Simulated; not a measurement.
Values are calculated unless marked as measured or tabulated.
Neutral cadmium, configuration [Ar] 3d10 4s2 4p5 4d10 5s2 6s1 (not the ground configuration).

Code: a radial shooting solver on a logarithmic mesh with Libxc functionals. Model: non-relativistic Kohn-Sham, LDA (Slater exchange, Perdew-Wang correlation), spin-polarised, spherical densities, point nucleus; open shells are filled with parallel spins first (spin-orbit coupling, left out, can overturn this in heavy ions); relativity is left out, which matters for an element this heavy.

Energy parts (eV):
part                       energy
total                 -148569.326
kinetic                148481.075
electron-nucleus      -353308.506
Hartree                 60215.171
exchange-correlation    -3957.066

Orbitals (lengths in bohr, moments of r in powers of bohr; <r^-3> diverges for s and p1/2; r(90%) holds 90 % of the orbital's charge):
| orbital | occ. | eigenvalue (eV) | r(90%) | <r^2> | <r^-3> |
|---|---|---|---|---|---|
| 1s up | 1 | -25633.12 | 0.0564 | 0.001347 | - |
| 1s down | 1 | -25632.85 | 0.0564 | 0.001347 | - |
| 2s up | 1 | -3736.454 | 0.211 | 0.02220 | - |
| 2s down | 1 | -3736.256 | 0.211 | 0.02219 | - |
| 2p up | 3 | -3486.350 | 0.190 | 0.01674 | 3553 |
| 2p down | 3 | -3486.089 | 0.190 | 0.01674 | 3553 |
| 3s up | 1 | -703.5018 | 0.546 | 0.1579 | - |
| 3s down | 1 | -703.1937 | 0.546 | 0.1579 | - |
| 3p up | 3 | -601.6952 | 0.545 | 0.1530 | 632.4 |
| 3p down | 3 | -601.3620 | 0.545 | 0.1529 | 632.5 |
| 3d up | 5 | -412.4809 | 0.528 | 0.1332 | 99.48 |
| 3d down | 5 | -412.1522 | 0.528 | 0.1331 | 99.51 |
| 4s up | 1 | -109.6009 | 1.31 | 0.9235 | - |
| 4s down | 1 | -108.5311 | 1.31 | 0.9260 | - |
| 4p up | 3 | -76.6403 | 1.42 | 1.059 | 111.0 |
| 4p down | 2 | -75.6233 | 1.42 | 1.064 | 110.6 |
| 4d up | 5 | -23.0565 | 1.88 | 1.727 | 11.41 |
| 4d down | 5 | -22.2591 | 1.90 | 1.759 | 11.24 |
| 5s up | 1 | -10.6443 | 3.89 | 7.883 | - |
| 5s down | 1 | -10.5179 | 3.88 | 7.877 | - |
| 6s up | 1 | -1.6986 | 11.1 | 67.23 | - |
| 6s down | 0 | -1.3358 | 11.7 | 73.07 | - |

The highest occupied level is 6s up at -1.699 eV. The electron density at the nucleus is 7.749e+04 e/bohr^3. Virial ratio -V/T = 2.00059. The spin density at the nucleus is 1.373 e/bohr^3 (1s -0.325, 2s 0.029, 3s -0.048, 4s 0.291, 5s 0.078, 6s 1.347). Spin moment in Bohr magnetons: 2. Summed over all electrons, <r^2> = 110.3 bohr^2, which gives a Langevin (diamagnetic) susceptibility term of -87.3 x 10^-6 cm^3/mol. The density falls to 0.001 e/bohr^3 at r = 4.22 bohr.

The run behind this needed 0.24 s (wall time) on one thread (processor not recorded).
